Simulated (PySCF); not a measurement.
Ligand exchange on a metal centre used in film growth or etching (Zn NH2-N(CH3)2). Isolated molecules, 0 K electronic values unless said otherwise. One relaxed conformer stands for each flexible species; it need not be the lowest.

All values below come from PySCF with B3LYP-D3(BJ)/def2-TZVP // PBE-D3(BJ)/def2-SVP. All candidates: neutral, multiplicity 1. B3LYP has the VWN-RPA correlation part, as in Gaussian. 

The HOMO is -5.54 eV. The HOMO–LUMO gap is 4.99 eV and the LUMO is -0.54 eV.

### Question
Name which member has these values.
A. [Zn(NH2)2]
B. [Zn(NH2)(N(CH3)2)]
C. [Zn(N(CH3)2)2]

### Answer
C, [Zn(N(CH3)2)2]. The others give [Zn(NH2)2]: -6.63 eV, 5.87 eV, -0.76 eV; [Zn(NH2)(N(CH3)2)]: -5.52 eV, 4.81 eV, -0.70 eV
